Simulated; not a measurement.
The numbers below are computed, except where a source is named.
Ra+, configuration [Hg] 6p5 7s1 6d1 (not the ground configuration).

Code: a radial shooting solver on a logarithmic mesh with Libxc functionals. Model: scalar-relativistic Kohn-Sham, PBEsol, spin-polarised, spherical densities, finite nucleus; open shells are filled with parallel spins first (spin-orbit coupling, left out, can overturn this in heavy ions); Fermi nuclear charge, rms radius 5.7211 fm.

Energy parts (eV):
part                       energy
total                  -679084.23
kinetic                 784143.67
electron-nucleus      -1706592.32
Hartree                 255054.40
exchange-correlation    -11689.98

Orbitals (lengths in bohr, moments of r in powers of bohr; r(max) is where P^2 peaks):
orbital,occ.,eigenvalue (eV),<r>,<r^4>,<r^2>,r(max)
1s up,1,-104094.9,0.01457,2.477e-07,0.0002965,0.008788
1s down,1,-104094.9,0.01457,2.477e-07,0.0002965,0.008788
2s up,1,-19140.35,0.06122,0.00003465,0.004455,0.05168
2s down,1,-19140.32,0.06122,0.00003465,0.004455,0.05168
2p up,3,-16140.32,0.05640,0.00003025,0.003897,0.04364
2p down,3,-16140.29,0.05640,0.00003025,0.003897,0.04364
3s up,1,-4754.615,0.1579,0.001228,0.02855,0.1459
3s down,1,-4754.586,0.1579,0.001228,0.02855,0.1459
3p up,3,-3911.349,0.1611,0.001421,0.03014,0.1476
3p down,3,-3911.317,0.1611,0.001421,0.03013,0.1476
3d up,5,-3126.567,0.1463,0.001093,0.02502,0.1204
3d down,5,-3126.533,0.1463,0.001093,0.02502,0.1204
4s up,1,-1172.698,0.3440,0.02556,0.1335,0.3260
4s down,1,-1172.650,0.3440,0.02555,0.1335,0.3260
4p up,3,-896.6108,0.3688,0.03490,0.1544,0.3464
4p down,3,-896.5598,0.3688,0.03489,0.1544,0.3464
4d up,5,-601.0062,0.3843,0.04485,0.1701,0.3503
4d down,5,-600.9489,0.3843,0.04485,0.1701,0.3503
4f up,7,-281.4304,0.3877,0.05760,0.1772,0.3078
4f down,7,-281.3689,0.3877,0.05758,0.1772,0.3078
5s up,1,-250.9699,0.7316,0.5052,0.5983,0.6886
5s down,1,-250.8329,0.7316,0.5049,0.5983,0.6886
5p up,3,-168.3830,0.8254,0.8440,0.7650,0.7650
5p down,3,-168.2434,0.8251,0.8421,0.7645,0.7651
5d up,5,-77.9548,0.9951,1.967,1.128,0.8812
5d down,5,-77.7396,0.9932,1.943,1.123,0.8809
6s up,1,-43.4059,1.663,13.78,3.089,1.513
6s down,1,-42.5309,1.652,13.40,3.050,1.507
6p up,3,-24.6726,2.055,33.76,4.750,1.818
6p down,2,-23.4843,2.037,32.56,4.665,1.807
6d up,1,-7.7603,3.285,251.7,12.39,2.712
6d down,0,-6.2509,3.291,260.8,12.48,2.679
7s up,1,-8.9518,4.039,475.1,18.18,3.670
7s down,0,-7.4736,4.069,495.5,18.47,3.689

The highest occupied level is 6d up at -7.760 eV. The electron density at the nucleus is 4.841e+06 e/bohr^3 (large components only). The spin density at the nucleus is 111.6 e/bohr^3 (1s -0.5, 2s 0.2, 3s 0.3, 4s 0.2, 5s 0.3, 6s -16.1, 7s 127.2). The density falls to 0.001 e/bohr^3 at r = 4.99 bohr.

Run time: the calculation behind this needed 0.43 s on one thread (processor not recorded).
